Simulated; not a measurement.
Compare A (`[SiH3]CO[SiH3]`) with its isomer B (`CO[SiH2][SiH3]`).

Calculated with an electronic-structure code (gas phase, PBE0-D4/def2-TZVP geometries, no zero-point term in ΔE). CCSD(T)/CBS adds triple-zeta CCSD(T) − MP2 to the extrapolated MP2 energy (def2 sets, frozen cores). Functionals use def2-TZVPP. B3LYP here is the variant with VWN-RPA as its local correlation; programs differ in this. Each species was taken in one conformer, which may not be the lowest.

(1) Which is lower in electronic energy at CCSD(T)/CBS, and by how much? (Best estimate.)

(2) Give E(B) − E(A) in kJ/mol with B3LYP-D4, PBE0-D4, B2PLYP, CCSD/def2-TZVPP, ωB97M-V, PBE-D4, CCSD(T)/def2-SVP. (An estimate is asked.)

(3) Does the order hold for the free energy at 298.15 K (harmonic terms from PBE0-D4)? (An estimate is asked.)

Largest T1 diagnostic: 0.012.

Results:

(1) The program gave: B, by 14.0 kJ/mol.

(2) The calculation gave: B3LYP-D4 -15.3, PBE0-D4 -23.6, B2PLYP -12.9, CCSD/def2-TZVPP -13.4, ωB97M-V -9.5, PBE-D4 -25.4, CCSD(T)/def2-SVP -12.1. None reverses the order clearly.

(3) The calculation gave: Yes: G(B) − G(A) = -9.1 kJ/mol, for one conformer each. Modes under 60 cm⁻¹, often nearly free rotors, make the harmonic entropy too high.

Leaving LDA and LC-ωPBE aside and taking each functional with its dispersion term where it has one, the values spread over 15.8 kJ/mol, from PBE-D4 to ωB97M-V. LDA lies +3.3 kJ/mol from PBE without D4. From BLYP to BHLYP (50 % exact exchange), in def2-TZVPP and without D4, E(B) − E(A) moves by +4.2 kJ/mol.

Wall-clock times of runs on species here (12 atoms): LC-wPBE/def2-TZVPP single point, 2.3 s; CCSD(T)/def2-SVP single point (2 runs), 2.9 to 4.1 s each; wB97M-V/def2-TZVPP single point (2 runs), 10 to 13 s each; PBE0-D4/def2-TZVP vibrational analysis (2 runs), 1.8 to 2.9 min each. They ran on 4 threads of Arm Neoverse V2 (where recorded). Some hosts were shared, and the program was a development build.
